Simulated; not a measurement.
Consider the ligand exchange at the Al–N bond: `C[N](C)[AlH2]` + `NBO` → `OB[NH][AlH2]` + `CNC`.

Isolated molecules relaxed with PBE0-D4/def2-TZVP; ΔE leaves out vibrations. CBS: MP2 limit from def2 TZ/QZ plus the TZ coupled-cluster correction, frozen cores. This one scheme is used for every species. Functionals use def2-TZVPP. Each species was taken in one conformer, which may not be the lowest.

Is it downhill or uphill in electronic energy at CCSD(T)/CBS, and by how much? (An estimate is asked.)

The calculation gave: Uphill: ΔE = +10.9 kJ/mol.

What do these levels give: r2SCAN-D4, B97M-V, PBE, BLYP, CAM-B3LYP, RPA@PBE/def2-TZVPP? (Best estimate.)

Computed: r2SCAN-D4 13.3, B97M-V 12.2, PBE 14.3, BLYP 13.8, CAM-B3LYP 12.4, RPA@PBE/def2-TZVPP 11.7 kJ/mol.

Largest T1 diagnostic among the species: 0.012.

At CCSD(T), def2-SVP lies +5.2 kJ/mol from the extrapolated value and def2-TZVPP +0.6 kJ/mol. From BLYP to BHLYP (50 % exact exchange), in def2-TZVPP and without D4, ΔE moves by −4.7 kJ/mol. In def2-TZVPP, CCSD(T) changes the Hartree–Fock value by +8.5 kJ/mol (the triples alone add +1.1 kJ/mol) and MP2 changes it by +10.5 kJ/mol.

Wall times of runs on species here (7 to 12 atoms): CCSD(T)/def2-SVP single point (4 runs), 1.4 to 7 s each; PBE0-D4/def2-TZVP vibrational analysis (4 runs), 62 s to 5.2 min each. They ran on 2 threads of Arm Neoverse V2 (where recorded). Some hosts were shared with other jobs. The program was a development build.
